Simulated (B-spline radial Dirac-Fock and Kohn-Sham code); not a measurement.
## Es⁵⁰⁺: scattering cross sections and density moments

System: Es⁵⁰⁺, configuration 1s2 2s2 2p6 3s2 3p6 3d10 4s2 4p6 4d10 4f3.

The run's input, task.json:

```json
{"items": [{
  "Z": 99,
  "q": 50,
  "cfg": [[1, 0, 2], [2, 0, 2], [2, 1, 6], [3, 0, 2], [3, 1, 6], [3, 2, 10], [4, 0, 2], [4, 1, 6], [4, 2, 10], [4, 3, 3]],
  "A": 252,
  "rrms": 5.8505,
  "do": ["scatter"],
  "s": [0.0, 0.06, 0.07, 0.08, 0.1, 0.12, 0.15, 0.18, 0.21, 0.25, 0.3, 0.36, 0.44, 0.52, 0.63, 0.75, 0.9, 1.08, 1.3, 1.56, 1.87, 2.24, 2.69],
  "pz": [0, 0.1, 0.2, 0.3, 0.4, 0.5, 0.6, 0.8, 1.0, 1.2, 1.4, 1.6, 1.8, 2.0, 2.5, 3.0, 4.0, 5.0, 7.0, 10.0, 15.0, 20.0, 30.0, 40.0, 60.0, 100.0],
  "hv_scatter": [2000, 5000, 10000, 30000, 50000, 100000, 200000, 1000000]
}]}
```

Run with: `python xray_run.py task.json out`

Model: Dirac-Fock densities. Program: a B-spline atomic structure program.

```
Sum of ⟨r⟩                          : 8.719 bohr
Sum of ⟨r²⟩                         : 2.321 bohr²
Sum of ⟨1/r⟩                        : 814.68 per bohr
Langevin diamagnetic susceptibility : -1.84 × 10⁻⁶ cm³/mol
Lamb shielding (α²/3)Σ⟨1/r⟩         : 14460 ppm
```

Coherent scattering is the Thomson cross section weighted by f₀², without anomalous dispersion; incoherent scattering is Klein-Nishina weighted by S. The Lamb formula is the non-relativistic shielding expression. Electron correlation is left out. A dash stands where the photon energy is too low for the impulse approximation behind that column.

```
hν (keV)  coherent (b)  incoherent (b)  incoherent per electron (b)
       2          1583               –                            –
       5          1511               –                            –
      10          1297               –                            –
      30         535.7           9.285                        0.189
      50         284.9           13.29                        0.271
     100         100.3           16.64                        0.340
     200         31.56           16.70                        0.341
    1000         1.639           10.09                        0.206
```

Incoherent scattering overtakes coherent scattering between 200 and 1000 keV.

Values without a named source are computed, but for edge energies of neutral atoms, which are taken from tables.
